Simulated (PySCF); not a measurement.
PySCF input for CH₇FN₂Si, SMILES CN[Si@H](N)F, CAM-B3LYP/def2-TZVP. Geometry optimised at r2SCAN-D4/def2-SVP. The structure was generated by enumeration; whether it is a known compound was not checked. Other conformers were not sampled.

```python
import numpy as np
from pyscf import gto, scf, dft, lo
from pyscf.data import radii
from pyscf.prop.polarizability import rks as pol

mol = gto.M(
    atom='''
    C     2.18483422    0.02806162    0.95807569
    N     1.05533495   -0.51795556    0.23289567
    Si   -0.49702964    0.17753707    0.08285469
    N    -1.59184546   -1.08449470   -0.29790202
    F    -0.70238133    1.22730935   -1.15324431
    H     1.83419230    0.80282626    1.65801484
    H     2.69844512   -0.74243615    1.56029963
    H     2.93991032    0.50039837    0.30153493
    H     1.29264255   -1.27002113   -0.40907319
    H    -0.69860924    1.00669201    1.30327673
    H    -2.45857606   -0.87807634   -0.78354702
    H    -1.68158971   -1.90190419    0.29531739
    ''',
    basis='def2-TZVP',
    charge=0,
    spin=0,
    max_memory=1600,
    verbose=4,
)
mf = dft.RKS(mol, xc='cam-b3lyp').density_fit(auxbasis='def2-universal-jkfit')
mf.grids.level = 3
mf.conv_tol = 1e-10
mf.max_cycle = 100
mf.kernel()
mf.analyze()

# [left out here: the lines that compute and print the populations, bond orders and multipoles]
```

Log of the run:

```
PySCF version 2.14.0

[INPUT] verbose = 4
[INPUT] num. atoms = 12
[INPUT] num. electrons = 50
[INPUT] charge = 0
[INPUT] spin (= nelec alpha-beta = 2S) = 0
[INPUT] symmetry False subgroup None
[INPUT] Mole.unit = angstrom
[INPUT] Symbol           X                Y                Z      unit          X                Y                Z       unit  Magmom
[INPUT]  1 C      2.184834220000   0.028061620000   0.958075690000 AA    4.128738303378   0.053028776412   1.810500660704 Bohr   0.0
[INPUT]  2 N      1.055334950000  -0.517955560000   0.232895670000 AA    1.994294025182  -0.978794153096   0.440109031897 Bohr   0.0
[INPUT]  3 Si    -0.497029640000   0.177537070000   0.082854690000 AA   -0.939249895391   0.335496439258   0.156572672236 Bohr   0.0
[INPUT]  4 N     -1.591845460000  -1.084494700000  -0.297902020000 AA   -3.008151952032  -2.049397966542  -0.562953229755 Bohr   0.0
[INPUT]  5 F     -0.702381330000   1.227309350000  -1.153244310000 AA   -1.327308348708   2.319278541618  -2.179315900613 Bohr   0.0
[INPUT]  6 H      1.834192300000   0.802826260000   1.658014840000 AA    3.466121106786   1.517121757009   3.133193958065 Bohr   0.0
[INPUT]  7 H      2.698445120000  -0.742436150000   1.560299630000 AA    5.099322238969  -1.403000988477   2.948538972960 Bohr   0.0
[INPUT]  8 H      2.939910320000   0.500398370000   0.301534930000 AA    5.555625335582   0.945615872479   0.569818434690 Bohr   0.0
[INPUT]  9 H      1.292642550000  -1.270021130000  -0.409073190000 AA    2.442740396459  -2.399992108111  -0.773036294002 Bohr   0.0
[INPUT] 10 H     -0.698609240000   1.006692010000   1.303276730000 AA   -1.320180131691   1.902372190688   2.462836084219 Bohr   0.0
[INPUT] 11 H     -2.458576060000  -0.878076340000  -0.783547020000 AA   -4.646035409812  -1.659323799060  -1.480689273519 Bohr   0.0
[INPUT] 12 H     -1.681589710000  -1.901904190000   0.295317390000 AA   -3.177744005787  -3.594078034263   0.558068986921 Bohr   0.0

nuclear repulsion = 251.342249946369
[...]
MO #160 energy= 4.2253181311701    occ= 0
MO #161 energy= 4.30887296978455   occ= 0
MO #162 energy= 4.35328712159855   occ= 0
MO #163 energy= 4.36681692187698   occ= 0
MO #164 energy= 4.40671326710953   occ= 0
MO #165 energy= 4.4865567105882    occ= 0
MO #166 energy= 4.50711651710712   occ= 0
MO #167 energy= 4.53146141912833   occ= 0
MO #168 energy= 4.75430938489221   occ= 0
MO #169 energy= 4.79585810437239   occ= 0
MO #170 energy= 4.81925630921698   occ= 0
MO #171 energy= 4.9268499768441    occ= 0
MO #172 energy= 4.98812981634479   occ= 0
MO #173 energy= 4.99876724582811   occ= 0
MO #174 energy= 5.0367504433033    occ= 0
MO #175 energy= 5.1168771007111    occ= 0
MO #176 energy= 5.12484199029157   occ= 0
MO #177 energy= 5.15732656234576   occ= 0
MO #178 energy= 5.24961598721018   occ= 0
MO #179 energy= 5.34124764945599   occ= 0
MO #180 energy= 5.35608897933646   occ= 0
MO #181 energy= 5.44961676815266   occ= 0
MO #182 energy= 5.71378255638965   occ= 0
MO #183 energy= 5.74084124248437   occ= 0
MO #184 energy= 6.30335484095531   occ= 0
MO #185 energy= 6.51160136690495   occ= 0
MO #186 energy= 6.77045322248772   occ= 0
MO #187 energy= 6.97070211971905   occ= 0
MO #188 energy= 6.97236223936325   occ= 0
MO #189 energy= 6.9936194226323    occ= 0
MO #190 energy= 7.00067993959419   occ= 0
MO #191 energy= 7.02592631214295   occ= 0
MO #192 energy= 7.06513035545806   occ= 0
MO #193 energy= 7.33350045966113   occ= 0
MO #194 energy= 8.42094667066633   occ= 0
MO #195 energy= 8.43124323457566   occ= 0
MO #196 energy= 8.66600276781623   occ= 0
MO #197 energy= 8.69288546280711   occ= 0
MO #198 energy= 8.84791923697498   occ= 0
MO #199 energy= 11.8603586908628   occ= 0
MO #200 energy= 22.3618050567463   occ= 0
MO #201 energy= 31.7426284512241   occ= 0
MO #202 energy= 32.1303709786115   occ= 0
MO #203 energy= 56.9351265804214   occ= 0
 ** Mulliken pop on meta-lowdin orthogonal AOs  **
 ** Mulliken pop  **
pop of  0 C 1s            1.99989
pop of  0 C 2s            1.01140
pop of  0 C 3s            0.00230
pop of  0 C 4s            0.00075
pop of  0 C 5s            0.00004
pop of  0 C 2px           0.99754
pop of  0 C 2py           1.10415
pop of  0 C 2pz           1.07375
pop of  0 C 3px           0.00322
pop of  0 C 3py           0.00291
pop of  0 C 3pz           0.00313
pop of  0 C 4px           0.00048
pop of  0 C 4py           0.00026
pop of  0 C 4pz           0.00030
pop of  0 C 3dxy          0.00204
pop of  0 C 3dyz          0.00166
pop of  0 C 3dz^2         0.00150
pop of  0 C 3dxz          0.00237
pop of  0 C 3dx2-y2       0.00076
pop of  0 C 4dxy          0.00012
pop of  0 C 4dyz          0.00025
pop of  0 C 4dz^2         0.00010
pop of  0 C 4dxz          0.00010
pop of  0 C 4dx2-y2       0.00012
pop of  0 C 4f-3          0.00004
pop of  0 C 4f-2          0.00135
pop of  0 C 4f-1          0.00005
pop of  0 C 4f+0          0.00005
pop of  0 C 4f+1          0.00003
pop of  0 C 4f+2          0.00050
pop of  0 C 4f+3          0.00006
pop of  1 N 1s            1.99992
pop of  1 N 2s            1.29003
pop of  1 N 3s            0.00216
pop of  1 N 4s            0.00192
pop of  1 N 5s            0.00017
pop of  1 N 2px           1.32230
pop of  1 N 2py           1.44456
pop of  1 N 2pz           1.49732
pop of  1 N 3px           0.00260
pop of  1 N 3py           0.00967
pop of  1 N 3pz           0.01204
pop of  1 N 4px           0.00138
pop of  1 N 4py           0.00055
pop of  1 N 4pz           0.00042
pop of  1 N 3dxy          0.00173
pop of  1 N 3dyz          0.00200
pop of  1 N 3dz^2         0.00087
pop of  1 N 3dxz          0.00070
pop of  1 N 3dx2-y2       0.00077
pop of  1 N 4dxy          0.00035
pop of  1 N 4dyz          0.00018
pop of  1 N 4dz^2         0.00020
pop of  1 N 4dxz          0.00027
pop of  1 N 4dx2-y2       0.00029
pop of  1 N 4f-3          0.00044
pop of  1 N 4f-2          0.00037
pop of  1 N 4f-1          0.00031
pop of  1 N 4f+0          0.00021
pop of  1 N 4f+1          0.00024
pop of  1 N 4f+2          0.00038
pop of  1 N 4f+3          0.00019
pop of  2 Si 1s           1.99999
pop of  2 Si 2s           1.99964
pop of  2 Si 3s           0.87106
pop of  2 Si 4s           0.00604
pop of  2 Si 5s           0.00045
pop of  2 Si 2px          1.99985
pop of  2 Si 2py          1.99985
pop of  2 Si 2pz          1.99985
pop of  2 Si 3px          0.56384
pop of  2 Si 3py          0.57674
pop of  2 Si 3pz          0.63667
pop of  2 Si 4px          0.00829
pop of  2 Si 4py          0.01141
pop of  2 Si 4pz          0.01300
pop of  2 Si 5px          0.00209
pop of  2 Si 5py          0.00193
pop of  2 Si 5pz          0.00131
pop of  2 Si 6px          0.00025
pop of  2 Si 6py          0.00020
pop of  2 Si 6pz          0.00013
pop of  2 Si 3dxy         0.01211
pop of  2 Si 3dyz         0.01657
pop of  2 Si 3dz^2        0.01327
pop of  2 Si 3dxz         0.01353
pop of  2 Si 3dx2-y2      0.01518
pop of  2 Si 4dxy         0.00298
pop of  2 Si 4dyz         0.00481
pop of  2 Si 4dz^2        0.00220
pop of  2 Si 4dxz         0.00134
pop of  2 Si 4dx2-y2      0.00232
pop of  2 Si 4f-3         0.00074
pop of  2 Si 4f-2         0.00129
pop of  2 Si 4f-1         0.00132
pop of  2 Si 4f+0         0.00070
pop of  2 Si 4f+1         0.00037
pop of  2 Si 4f+2         0.00067
pop of  2 Si 4f+3         0.00071
pop of  3 N 1s            1.99992
pop of  3 N 2s            1.32135
pop of  3 N 3s            0.00216
pop of  3 N 4s            0.00199
pop of  3 N 5s            0.00015
pop of  3 N 2px           1.43012
pop of  3 N 2py           1.39397
pop of  3 N 2pz           1.56028
pop of  3 N 3px           0.00740
pop of  3 N 3py           0.00669
pop of  3 N 3pz           0.01701
pop of  3 N 4px           0.00082
pop of  3 N 4py           0.00113
pop of  3 N 4pz           0.00087
pop of  3 N 3dxy          0.00173
pop of  3 N 3dyz          0.00228
pop of  3 N 3dz^2         0.00109
pop of  3 N 3dxz          0.00139
pop of  3 N 3dx2-y2       0.00072
pop of  3 N 4dxy          0.00020
pop of  3 N 4dyz          0.00022
pop of  3 N 4dz^2         0.00016
pop of  3 N 4dxz          0.00025
pop of  3 N 4dx2-y2       0.00022
pop of  3 N 4f-3          0.00030
pop of  3 N 4f-2          0.00035
pop of  3 N 4f-1          0.00020
pop of  3 N 4f+0          0.00026
pop of  3 N 4f+1          0.00019
pop of  3 N 4f+2          0.00063
pop of  3 N 4f+3          0.00030
pop of  4 F 1s            1.99996
pop of  4 F 2s            1.84809
pop of  4 F 3s            0.00345
pop of  4 F 4s            0.00053
pop of  4 F 5s            0.00009
pop of  4 F 2px           1.92387
pop of  4 F 2py           1.88032
pop of  4 F 2pz           1.85709
pop of  4 F 3px           0.00258
pop of  4 F 3py           0.00187
pop of  4 F 3pz           0.00181
pop of  4 F 4px           0.00019
pop of  4 F 4py           0.00072
pop of  4 F 4pz           0.00087
pop of  4 F 3dxy          0.00077
pop of  4 F 3dyz          0.00326
pop of  4 F 3dz^2         0.00175
pop of  4 F 3dxz          0.00104
pop of  4 F 3dx2-y2       0.00099
pop of  4 F 4dxy          0.00013
pop of  4 F 4dyz          0.00060
pop of  4 F 4dz^2         0.00029
pop of  4 F 4dxz          0.00017
pop of  4 F 4dx2-y2       0.00018
pop of  4 F 4f-3          0.00001
pop of  4 F 4f-2          0.00004
pop of  4 F 4f-1          0.00010
pop of  4 F 4f+0          0.00003
pop of  4 F 4f+1          0.00001
pop of  4 F 4f+2          0.00007
pop of  4 F 4f+3          0.00001
pop of  5 H 1s            0.87849
pop of  5 H 2s            0.00367
pop of  5 H 3s            0.00231
pop of  5 H 2px           0.00008
pop of  5 H 2py           0.00044
pop of  5 H 2pz           0.00041
pop of  6 H 1s            0.88751
pop of  6 H 2s            0.00362
pop of  6 H 3s            0.00235
pop of  6 H 2px           0.00020
pop of  6 H 2py           0.00051
pop of  6 H 2pz           0.00027
pop of  7 H 1s            0.89178
pop of  7 H 2s            0.00359
pop of  7 H 3s            0.00239
pop of  7 H 2px           0.00039
pop of  7 H 2py           0.00018
pop of  7 H 2pz           0.00048
pop of  8 H 1s            0.75786
pop of  8 H 2s            0.00490
pop of  8 H 3s            0.00368
pop of  8 H 2px           0.00019
pop of  8 H 2py           0.00102
pop of  8 H 2pz           0.00108
pop of  9 H 1s            1.15089
pop of  9 H 2s            0.00280
pop of  9 H 3s            0.00197
pop of  9 H 2px           0.00029
pop of  9 H 2py           0.00195
pop of  9 H 2pz           0.00364
pop of  10 H 1s           0.74694
pop of  10 H 2s           0.00493
pop of  10 H 3s           0.00374
pop of  10 H 2px          0.00075
pop of  10 H 2py          0.00041
pop of  10 H 2pz          0.00110
pop of  11 H 1s           0.74880
pop of  11 H 2s           0.00471
pop of  11 H 3s           0.00371
pop of  11 H 2px          0.00040
pop of  11 H 2py          0.00080
pop of  11 H 2pz          0.00109
 [note: PySCF takes these on meta-Lowdin orbitals]
 ** Mulliken atomic charges  **
charge of    0C =     -0.21119
charge of    1N =     -0.59455
charge of    2Si =      1.21731
charge of    3N =     -0.75433
charge of    4F =     -0.53091
charge of    5H =      0.11460
charge of    6H =      0.10555
charge of    7H =      0.10119
charge of    8H =      0.23125
charge of    9H =     -0.16154
charge of   10H =      0.24214
charge of   11H =      0.24049
Dipole moment(X, Y, Z, Debye):  0.23757, -1.94925,  1.14426
Mulliken charges [-0.2545 -0.4227  0.6986 -0.621  -0.3479  0.1211  0.1182  0.1205  0.2134
 -0.0932  0.2357  0.2318] spin [0. 0. 0. 0. 0. 0. 0. 0. 0. 0. 0. 0.]
lowdin charges [-0.3567 -0.1043 -0.0327 -0.2521 -0.0303  0.1185  0.1087  0.1074  0.174
 -0.0522  0.1608  0.1586] spin [0. 0. 0. 0. 0. 0. 0. 0. 0. 0. 0. 0.]
meta_lowdin charges [-0.2112 -0.5945  1.2173 -0.7543 -0.5309  0.1146  0.1055  0.1012  0.2313
 -0.1615  0.2421  0.2405] spin [0. 0. 0. 0. 0. 0. 0. 0. 0. 0. 0. 0.]
IAO charges [-0.2808 -0.7012  1.4097 -0.8784 -0.5616  0.1427  0.1325  0.1271  0.2634
 -0.2011  0.2746  0.273 ] spin [0. 0. 0. 0. 0. 0. 0. 0. 0. 0. 0. 0.]
bond order C1-N2: Mayer 0.946, Wiberg (Lowdin) 1.415
bond order C1-Si3: Mayer 0.025, Wiberg (Lowdin) 0.188
bond order N2-Si3: Mayer 1.190, Wiberg (Lowdin) 1.457
bond order Si3-N4: Mayer 1.140, Wiberg (Lowdin) 1.531
bond order Si3-F5: Mayer 1.063, Wiberg (Lowdin) 1.648
bond order C1-H6: Mayer 0.974, Wiberg (Lowdin) 0.916
bond order C1-H7: Mayer 0.974, Wiberg (Lowdin) 0.930
bond order C1-H8: Mayer 0.973, Wiberg (Lowdin) 0.932
bond order N2-H9: Mayer 0.916, Wiberg (Lowdin) 0.886
bond order Si3-H10: Mayer 0.947, Wiberg (Lowdin) 0.903
bond order N4-H11: Mayer 0.921, Wiberg (Lowdin) 0.953
bond order N4-H12: Mayer 0.921, Wiberg (Lowdin) 0.955
dipole / D [ 0.2376 -1.9492  1.1443] traceless quadrupole (Buckingham) / D A [[ 7.0463  3.0153  0.0329]
 [ 3.0153 -1.8101  2.1262]
 [ 0.0329  2.1262 -5.2363]]
ESP charges [-0.2958 -0.4527  0.7556 -1.0724 -0.3037  0.1301  0.1045  0.114   0.3176
 -0.1157  0.4295  0.3891]
Isotropic polarizability 50.9670521452
Polarizability anisotropy 10.7954953321
 [note: PySCF takes this from the diagonal elements only; the off-diagonal ones (xy 1.32, xz 4.48, yz 1.79 bohr^3) are left out, so the rotation-invariant anisotropy is larger]
```

Self-consistency was reached.

Cost: about 80 core-seconds (a rough figure).
